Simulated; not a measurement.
A nudged elastic band was laid between two geometries of AsH₅OSi (8 atoms, charge 0, multiplicity 1).

Computed with RKS PBE-D4/def2-SVP.

```
movable images  : 7
climbing image  : yes
spring          : 5.0 eV/Å²
optimiser       : quadratic models (default)
start path      : through a guess of the saddle point
force threshold : 0.05 eV/Å
iteration limit : 60
end points      : relaxed
```

First end point:

```xyz
8
Properties=species:S:1:pos:R:3
O -1.197 0.319 -1.510
As -0.507 1.252 -0.071
Si 0.623 -0.671 0.810
H -2.146 0.551 -1.530
H 0.781 1.731 -0.784
H 1.616 -0.248 1.863
H 1.329 -1.427 -0.280
H -0.407 -1.564 1.446
```

Last end point:

```xyz
8
Properties=species:S:1:pos:R:3
O -1.632 0.591 -1.197
As -0.603 1.385 0.101
Si 0.524 -0.627 0.784
H -1.074 0.007 -1.748
H 0.632 1.799 -0.754
H 1.741 -0.337 1.624
H 0.940 -1.403 -0.441
H -0.435 -1.473 1.575
```

**Question.** Which bonds break or form, and what moves?

**Answer.** No bond is made or broken. The dihedral H4–O1–As2–Si3 goes from 132 to -47°.

**Question.** Give the energies along the band, and the barrier.

**Answer.** The forces met the threshold. The highest image is number 5 of 0 to 8, 0.093 eV above the first end and 0.080 eV above the last; the last end lies 0.013 eV above the first. A vibrational analysis at the climbing image gives one clearly imaginary mode, 259i cm⁻¹: a first-order saddle point.

| image | path coordinate (Å) | energy (eV) | dihedral H4–O1–As2–Si3 (°) |
| --- | --- | --- | --- |
| 0 | 0.00 | 0.000 | 132 |
| 1 | 0.25 | 0.004 | 150 |
| 2 | 0.51 | 0.022 | 172 |
| 3 | 0.76 | 0.052 | -166 |
| 4 | 1.02 | 0.080 | -144 |
| 5 | 1.27 | 0.093 | -121 |
| 6 | 1.61 | 0.067 | -90 |
| 7 | 1.96 | 0.025 | -62 |
| 8 | 2.30 | 0.013 | -47 |

**Question.** What is the geometry of the highest image?

**Answer.** 
```xyz
8
Properties=species:S:1:pos:R:3:forces:R:3
O -1.597 0.289 -1.097 0.00 0.00 0.00
As -0.570 1.301 0.067 0.00 0.00 0.00
Si 0.598 -0.656 0.835 0.00 0.00 0.00
H -1.447 0.620 -2.003 0.00 0.00 0.00
H 0.626 1.616 -0.882 0.00 0.00 0.00
H 1.691 -0.282 1.805 0.00 0.00 0.00
H 1.189 -1.412 -0.323 0.00 0.00 0.00
H -0.398 -1.532 1.542 0.00 0.00 0.00
```

**Question.** What are the harmonic wavenumbers there?

**Answer.** 259i, 119, 151, 335, 423, 510, 599, 660, 732, 836, 898, 905, 983, 2035, 2143, 2168, 2180, 3713 cm⁻¹.

Time of the run: 4.7 min on 1 CPU thread of a shared host.
